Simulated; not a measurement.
Born–Oppenheimer molecular dynamics of ClF2GeH3O (8 atoms, charge 0, multiplicity 1). It starts at the highest image of a converged band, a first-order saddle point between two minima.

All numbers below come from an electronic-structure code, RKS PBE-D4/def2-SVP.

```yaml
ensemble: NVE (velocity Verlet)
time_step: 0.5 fs
steps_asked: 200
starting_velocities_drawn_for: 100 K
seed: 5370
```

Frames 5 fs apart, positions in Å.

Velocities at 5 fs (Å/ps):

```
Ge -0.65 -0.98 -0.76
O 0.92 2.94 -0.88
H 7.05 -10.46 3.53
F 1.82 -0.92 0.37
Cl 1.49 0.98 1.94
H 3.70 -7.95 -1.68
F -3.11 1.11 -0.49
H -6.73 3.85 1.02
```

```xyz
8
Properties=species:S:1:pos:R:3 time_fs=5 energy_less_start_eV=0.017 T=78
Ge 0.057 0.115 -0.007
O -0.016 0.052 1.960
H -0.908 -0.070 2.341
F 1.651 -0.025 -0.735
Cl -1.391 1.412 -0.945
H -0.454 -1.306 -0.228
F 0.830 1.792 0.916
H 0.394 1.137 1.802
8
Properties=species:S:1:pos:R:3 time_fs=10 energy_less_start_eV=0.030 T=62
Ge 0.055 0.110 -0.011
O -0.013 0.064 1.956
H -0.884 -0.119 2.363
F 1.658 -0.029 -0.733
Cl -1.384 1.417 -0.936
H -0.453 -1.363 -0.235
F 0.815 1.798 0.912
H 0.376 1.174 1.807
8
Properties=species:S:1:pos:R:3 time_fs=15 energy_less_start_eV=0.030 T=61
Ge 0.055 0.105 -0.015
O -0.012 0.070 1.953
H -0.859 -0.159 2.377
F 1.661 -0.032 -0.728
Cl -1.378 1.422 -0.928
H -0.457 -1.356 -0.230
F 0.800 1.806 0.908
H 0.389 1.221 1.784
8
Properties=species:S:1:pos:R:3 time_fs=20 energy_less_start_eV=0.034 T=56
Ge 0.056 0.099 -0.017
O -0.012 0.071 1.948
H -0.849 -0.198 2.379
F 1.659 -0.034 -0.722
Cl -1.373 1.427 -0.921
H -0.473 -1.313 -0.227
F 0.789 1.819 0.902
H 0.418 1.256 1.739
8
Properties=species:S:1:pos:R:3 time_fs=25 energy_less_start_eV=0.009 T=88
Ge 0.058 0.092 -0.017
O -0.012 0.067 1.938
H -0.841 -0.230 2.353
F 1.654 -0.034 -0.714
Cl -1.370 1.432 -0.915
H -0.524 -1.342 -0.251
F 0.783 1.840 0.895
H 0.434 1.282 1.738
8
Properties=species:S:1:pos:R:3 time_fs=30 energy_less_start_eV=-0.015 T=120
Ge 0.058 0.084 -0.014
O -0.010 0.059 1.921
H -0.851 -0.260 2.308
F 1.648 -0.033 -0.705
Cl -1.368 1.438 -0.911
H -0.555 -1.340 -0.284
F 0.784 1.867 0.889
H 0.436 1.314 1.734
8
Properties=species:S:1:pos:R:3 time_fs=35 energy_less_start_eV=-0.057 T=174
Ge 0.056 0.074 -0.010
O -0.006 0.048 1.897
H -0.855 -0.281 2.244
F 1.644 -0.031 -0.696
Cl -1.366 1.443 -0.909
H -0.547 -1.294 -0.316
F 0.788 1.897 0.887
H 0.445 1.376 1.677
8
Properties=species:S:1:pos:R:3 time_fs=40 energy_less_start_eV=-0.114 T=247
Ge 0.051 0.063 -0.004
O 0.000 0.036 1.866
H -0.863 -0.305 2.176
F 1.644 -0.027 -0.687
Cl -1.365 1.448 -0.908
H -0.551 -1.324 -0.366
F 0.799 1.935 0.886
H 0.446 1.438 1.683
8
Properties=species:S:1:pos:R:3 time_fs=45 energy_less_start_eV=-0.145 T=287
Ge 0.044 0.051 0.001
O 0.005 0.022 1.832
H -0.859 -0.335 2.119
F 1.646 -0.022 -0.677
Cl -1.363 1.453 -0.907
H -0.543 -1.359 -0.407
F 0.814 1.979 0.888
H 0.474 1.515 1.683
8
Properties=species:S:1:pos:R:3 time_fs=50 energy_less_start_eV=-0.171 T=320
Ge 0.035 0.037 0.004
O 0.008 0.009 1.800
H -0.840 -0.375 2.091
F 1.649 -0.014 -0.666
Cl -1.360 1.456 -0.905
H -0.508 -1.333 -0.417
F 0.834 2.028 0.892
H 0.518 1.581 1.688
8
Properties=species:S:1:pos:R:3 time_fs=55 energy_less_start_eV=-0.194 T=351
Ge 0.024 0.022 0.003
O 0.011 -0.003 1.778
H -0.811 -0.426 2.099
F 1.651 -0.004 -0.652
Cl -1.357 1.458 -0.904
H -0.506 -1.358 -0.433
F 0.858 2.083 0.899
H 0.568 1.630 1.696
8
Properties=species:S:1:pos:R:3 time_fs=60 energy_less_start_eV=-0.222 T=386
Ge 0.013 0.006 -0.004
O 0.013 -0.011 1.770
H -0.762 -0.478 2.127
F 1.650 0.010 -0.635
Cl -1.351 1.458 -0.902
H -0.530 -1.409 -0.454
F 0.884 2.141 0.910
H 0.621 1.663 1.698
```

Of the whole run (100 fs, mean temperature of the second half 430 K): The conserved energy stayed within 0.02 meV per atom of its start (net change 0.00063 meV per atom), so the integration is sound. The kinetic energy rose, since the run started high on the potential surface and went downhill. It ends in pieces (ClFGeH2O + FH), so much of that is their flight and rotation, not heat. A run of 0.1 ps of so small a system gives no equilibrium averages. The orbitals stay closed-shell, which can raise the energy where a bond breaks towards radicals; this wasn't checked here.

Time of the run: 5 min on 2 threads of Arm Neoverse V2, on a shared host, peak memory 0.15 GiB.
